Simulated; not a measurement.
Geometry (Å), basis def2-TZVPD:
```xyz
2

Rb     0.00000     0.00000    -2.26732
I      0.00000     0.00000     1.58285
```

Output of a run of the program:

```
Functional definition: wB97M-V
integrals: 0.06 GiB planned
767 factors; their error is unknown
integrals: 0.09 GiB planned
284 factors; integrals over basis functions are off by at most 3.9e-5 eV
mean field: 0.71 GiB planned
mean field evaluation 1: about -8748.5905 eV, gradient 1.4e1 eV
mean field evaluation 2: about -8749.4042 eV, gradient 9.1e0 eV
mean field evaluation 4: about -8749.5839 eV, gradient 1.4e-1 eV
mean field evaluation 8: about -8749.7273 eV, gradient 2.6e-2 eV
mean field evaluation 16: about -8749.7273 eV, gradient 7.4e-5 eV
mean field -8749.72731137 eV, -321.5465479147 hartree, gradient 9.6e-6 eV, S^2 0.752612; 1 other end points of the search recorded, 0 dependent functions left out
the calculation of the forces begins
reference -8749.72736175 eV, -321.5465497660 hartree; 17, 16 occupied and 75, 76 virtual orbitals, 767 factors
Total energy: -8749.72736175 eV, -321.5465497660 hartree
Atom 0 at    -0.000000    -0.000000    -2.267319 Å, force    -0.000000    -0.000000     0.041348 eV/Å
Atom 1 at     0.000000     0.000000     1.582846 Å, force     0.000000     0.000000    -0.041348 eV/Å
Dipole moment:    -0.000000    -0.000000    -1.909321 e Å
```

### Question
Write an input that produces this run.

### Answer
Several could match; the one computed here: 
Input:
```yaml
crystal:
  periodic: [false, false, false]
  atoms:
    - {symbol: Rb, position_ang: [-0.00000000, -0.00000000, -2.26731938]}
    - {symbol: I, position_ang: [0.00000000, 0.00000000, 1.58284561]}
basis:
  gaussian:
    orbitals: def2-TZVPD
hamiltonian:
  xc: {name: wB97M-V}
total_charge: 1
magnetization: {spin_polarized: true, initial_magnetization: 1}
output: {forces: true}
```
